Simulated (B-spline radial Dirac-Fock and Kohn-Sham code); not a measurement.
Calculated with a radial B-spline solver, using multi-electron Dirac-Fock with separately optimised hole states, Breit and Lamb-shift corrections added in first order. Free atoms and ions in their tabulated ground configurations, energies from the vacuum level.

Q: Order these levels by binding energy, lowest first.
A. Lr⁶⁺ 3d5/2
B. Am²⁺ 3p1/2
C. Ta⁷⁺ 3p1/2
D. K²⁺ 1s
E. Ag²⁺ 2p3/2
F. Rh⁺ 2p3/2

A: C (2592.8 eV), F (3022.2 eV), E (3385.3 eV), D (3640.6 eV), A (4978.1 eV), B (5767.0 eV).

Q: Order these levels by binding energy, lowest first.
A. Rh⁷⁺ 4p3/2
B. Md⁴⁺ 6p1/2
C. Am⁵⁺ 5d5/2
D. Hf³⁺ 5s
E. Os⁷⁺ 5p1/2
F. Sr²⁺ 3d5/2

A: B (88.93 eV), D (105.3 eV), F (156.4 eV), E (163.3 eV), A (166.3 eV), C (181.7 eV).

Q: Order these levels by binding energy, lowest first.
A. Er⁺ 4f
B. Zr 5s
C. Cf⁺ 7s
D. Mt 6d
E. Rf 7s
F. Db 6d

A: F (5.43 eV), B (5.60 eV), E (6.98 eV), D (8.93 eV), C (11.24 eV), A (12.71 eV).
